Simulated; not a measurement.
Results of a calculation; reference values are marked as such.
Kinetic energies: the exact non-interacting value of the Kohn-Sham orbitals and orbital-free approximations, as 100 (|E| - |E exact|)/|E exact|, negative where the magnitude is too small. Species: Lr3+ [Rn] 5f14; O+ [He] 2s2 2p3. Level of theory: non-relativistic Kohn-Sham, exchange-only B88, spin-polarised, spherical densities, point nucleus (a radial shooting solver on a logarithmic mesh with Libxc functionals). Every spin shell is full or empty, so the densities are truly spherical. Functionals are evaluated on that one density, not self-consistently.

| functional | Lr3+ | O+ |
|---|---|---|
| exact (hartree) | 33557.0 | 74.3634 |
| Thomas-Fermi | -4.24 | -8.93 |
| von Weizsacker | -67.50 | -21.37 |
| TF + vW | +28.26 | +69.70 |
| TF + vW/9 | -0.63 | -0.19 |
| TF + vW/5 | +2.26 | +6.80 |
| LC94 | +0.04 | +0.13 |
| APBEK | +0.06 | +0.21 |
| revAPBEK | +0.18 | +0.82 |
| Perdew 92 | -0.62 | -0.18 |
| Thakkar | -0.84 | +0.18 |
| Pearson | -0.76 | -2.98 |
| LKT | +14.48 | +43.34 |
| PG1 | +11.26 | +36.56 |
| DePristo-Kress | -0.19 | -0.61 |
| Ernzerhof | -0.45 | +1.19 |

Of two timed runs behind this, the shorter took 0.15 s of wall time and the longer 0.5 s, on one thread (processor not recorded).
